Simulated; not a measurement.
`CB(O)[SiH2]O` → `COBO[SiH3]`  (isomerisation)

Computed with an electronic-structure code on PBE0-D4/def2-TZVP structures; ΔE is electronic, products minus reactants. CCSD(T)/CBS is the MP2 limit (def2-TZVPP, def2-QZVPP) plus CCSD(T) − MP2 in def2-TZVPP, frozen cores. DFT in def2-TZVPP. One conformer a species, not always the lowest.

```tsv
level	ΔE (kJ/mol)
BHLYP-D4	-70.4
MP2/def2-SVP	-75.7
```

(1) What does CCSD(T)/CBS give? (Best estimate.)

Largest T1 diagnostic among the species: 0.013.

## Answers

(1) The calculation gave: -52.7 kJ/mol. The listed levels differ from it by -17.7, -23.0 kJ/mol.

From PBE to PBE0 (25 % exact exchange), in def2-TZVPP and without D4, ΔE moves by −6.3 kJ/mol. At CCSD(T), def2-SVP lies −25.8 kJ/mol from the extrapolated value and def2-TZVPP −4.5 kJ/mol. Leaving LDA and LC-ωPBE aside and taking each functional with its dispersion term where it has one, the values, not all of them listed here, spread over 34.3 kJ/mol, from BHLYP-D4 to PBE-D4.

CCSD(T)/CBS has its own doubt, a few kJ/mol and more with outer-core shells, so smaller differences from it don't rank the levels.

Wall-clock times of runs on species here (12 atoms): PBE-D4/def2-TZVPP single point (2 runs), 1.1 to 2.7 s each; CCSD(T)/def2-TZVPP single point (2 runs), 52 s to 3.4 min each. They ran on 4 threads of AMD EPYC 9R45 or Arm Neoverse V1. The hosts were shared, so the times are rough. The program was a development build.
